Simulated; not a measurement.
A set of 12 reactions (ligand exchange), with CCSD(T)/CBS values in kJ/mol:

```json
{"reaction": "`C[CH2][SbH][SiH3]` + CH₃SH → `CS[SiH3]` + `C[CH2][SbH2]`", "ΔE": "-20.1"}
{"reaction": "`[F][Zr]([F])([F])[c]1ccccc1` + `N=C=O` → `O=C=[N][Zr]([F])([F])[F]` + `c1ccccc1`", "ΔE": "-168.2"}
{"reaction": "`C[SiH2][N](C)[AlH2]` + `S[SiH2]Cl` → `C[SiH2]S[SiH2]Cl` + `C[NH][AlH2]`", "ΔE": "-12.3"}
{"reaction": "`[F][Mg][O][SiH3]` + `CB(O)S` → `CB(S)O[SiH3]` + `[OH][Mg][F]`", "ΔE": "36.6"}
{"reaction": "`BN([SiH3])[CH2][AlH2]` + `CCN` → `CC[NH][AlH2]` + `BN(C)[SiH3]`", "ΔE": "-89.5"}
{"reaction": "`[AlH2][CH2]CI` + `[SiH3]S` → `[AlH2][S][SiH3]` + `CCI`", "ΔE": "-138.1"}
{"reaction": "`C[BH][AlH][AlH2]` + `N=C[SeH]` → `[AlH2]/[N]=C\\[SeH]` + `C[BH][AlH2]`", "ΔE": "-90.1"}
{"reaction": "`[F][Ge]1([SiH3])[BH][CH2]1` + `CC(N)S` → `CC(S)N[SiH3]` + `[F][GeH]1[BH][CH2]1`", "ΔE": "-28.3"}
{"reaction": "`CBS[SiH3]` + `C[O][Al]([OH])[OH]` → `C[O][Al]([OH])[O][SiH3]` + `CBS`", "ΔE": "-56.8"}
{"reaction": "`[SiH3][NH][GeH3]` + `C[SiH2]N` → `C[SiH2][NH][GeH3]` + `N[SiH3]`", "ΔE": "-1.5"}
{"reaction": "`F[SiH](Cl)[NH][GeH2][Cl]` + CH₃SH → `C[S][GeH2][Cl]` + `N[SiH](F)Cl`", "ΔE": "-29.9"}
{"reaction": "`NC(O)(O)[SiH2]F` + `[BH2][GeH2][OH]` → `[BH2][GeH2][O][SiH2]F` + `NC(O)O`", "ΔE": "-159.3"}
```

Gas-phase electronic energies from the program, PBE0-D4/def2-TZVP geometries. CCSD(T)/CBS adds triple-zeta CCSD(T) − MP2 to the extrapolated MP2 energy (def2 sets, frozen cores). This one scheme is used for every species. DFT in def2-TZVPP. B3LYP here is the variant with VWN-RPA as its local correlation; programs differ in this. Elements past krypton have def2 core potentials. For Ge, I, Mg, Sb, Se, Zr outer-core shells are correlated without core-valence functions, which leaves a few kJ/mol of doubt a bond. Scalar relativity is left out up to krypton. Each species was taken in one conformer, which may not be the lowest. Close contacts that the SMILES don't draw, and that count in the energies: H···Al 1.95 Å in `BN([SiH3])[CH2][AlH2]`.

Problem. Give the mean, mean absolute and largest difference (level minus CCSD(T)/CBS, kJ/mol) for: PBE-D4, r2SCAN-D4, PBE0-D4, B3LYP-D4, ωB97M-V, PBE, r2SCAN, B3LYP, HF/def2-TZVPP, SCS-MP2/def2-TZVPP, CCSD(T)/def2-TZVPP, HF/CBS(def2), MP2/CBS(def2), CCSD/CBS(def2). (Best estimate.)

Solution. The program gave:
```
             level   mean  mean absolute  largest
            PBE-D4    5.1            8.5     22.5
         r2SCAN-D4   -1.0            2.7     -6.9
           PBE0-D4    2.5            5.2     10.4
          B3LYP-D4   -2.1            3.7    -11.0
           ωB97M-V   -1.4            3.0    -10.2
               PBE    4.7            8.1     19.7
            r2SCAN   -1.2            3.0     -7.8
             B3LYP   -2.8            4.2     -9.7
     HF/def2-TZVPP  -10.5           12.6    -31.4
SCS-MP2/def2-TZVPP   -3.4            4.9    -11.4
CCSD(T)/def2-TZVPP    0.2            2.1      4.5
      HF/CBS(def2)  -10.9           13.5    -34.2
     MP2/CBS(def2)   -2.9            3.5    -15.9
    CCSD/CBS(def2)   -1.3            1.7     -4.7
```

The largest T1 diagnostic in the set is 0.018, for `O=C=[N][Zr]([F])([F])[F]` (customary mark 0.02).

CCSD(T)/CBS is a level of theory with its own doubt, and the functionals carry their triple-zeta basis error, so these figures describe this set and don't rank the functionals.

Wall times of runs on species here (4 to 15 atoms): PBE-D4/def2-TZVPP single point (47 runs), 0.4 to 7 s each on 2 to 4 threads, plus one NVIDIA H100 GPU for 3 of the runs; B3LYP-D4/def2-TZVPP single point (47 runs), 0.5 to 13 s each on 2 to 4 threads, plus one NVIDIA H100 GPU for 3 of the runs; r2SCAN-D4/def2-TZVPP single point (47 runs), 0.65 to 11 s each on 2 to 4 threads, plus one NVIDIA H100 GPU for 3 of the runs; wB97M-V/def2-TZVPP single point (47 runs), 1.1 to 25 s each on 2 to 4 threads, plus one NVIDIA H100 GPU for 3 of the runs; PBE0-D4/def2-TZVP relaxation (47 runs), 2.7 s to 1.8 min each on 2 to 4 threads, plus one NVIDIA H100 GPU for 3 of the runs; PBE0-D4/def2-TZVP vibrational analysis (38 runs), 7.5 s to 5.3 min each on 2 to 4 threads, plus one NVIDIA H100 GPU for 2 of the runs. They ran on various AMD EPYC, Arm Neoverse and Intel Xeon processors (where recorded). Some hosts and some GPUs were shared with other jobs. The program was a development build.
